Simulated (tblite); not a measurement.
Level: GFN2-xTB in tblite, geometry and Hessian alike; calculated harmonic values, unscaled, isolated species. The method is semi-empirical: single wavenumbers can be off by several per cent or more. Modes of hydrogen on boron and phosphorus can be 10 to 20 % off. One conformer each. Open shells enter through the occupations alone, without spin polarisation, and single modes of such species can be off by tens of per cent. Thermal functions are those of the rigid rotor and harmonic oscillator, without mixing of conformers.

Problem. Order these by their heat capacity Cp at 298.15 K, highest first (J/(mol K)).
A. `CC(=O)P(C)P`
B. `[CH2]C(=C)[C@H](CO)OC=O` [radical]
C. `COc1cccc2c(C=O)cccc12`
D. `BNC(C)C`

Solution. C (203.3), B (159.8), A (139.2), D (111.1).

| SMILES | atoms | mass (u) | symmetry number | modes under 300 cm⁻¹ | ZPE (kJ/mol) | S translation (J/(mol K)) | S rotation | S vibration | S spin | S | Cp |
| --- | --- | --- | --- | --- | --- | --- | --- | --- | --- | --- | --- |
| COc1cccc2c(C=O)cccc12 | 24 | 186.07 | 1 | 9 | 479.4 | 174.0 | 131.8 | 151.2 | 0.0 | 456.9 | 203.3 |
| [CH2]C(=C)[C@H](CO)OC=O | 18 | 129.06 | 1 | 7 | 362.5 | 169.5 | 121.8 | 118.8 | 5.8 | 415.8 | 159.8 |
| CC(=O)P(C)P | 14 | 122.01 | 1 | 7 | 264.3 | 168.8 | 117.7 | 115.2 | 0.0 | 401.7 | 139.2 |
| BNC(C)C | 15 | 71.09 | 1 | 3 | 343.0 | 162.0 | 108.1 | 62.2 | 0.0 | 332.3 | 111.1 |

Entropies and Cp are for 298.15 K and 1 bar.

Cost: 4 timed runs behind this (GFN2-xTB harmonic vibrations; inputs of 14 to 24 atoms) took 0.24 to 1.2 s of wall time each, on one thread of Arm Neoverse V2. The hosts were shared with other jobs.
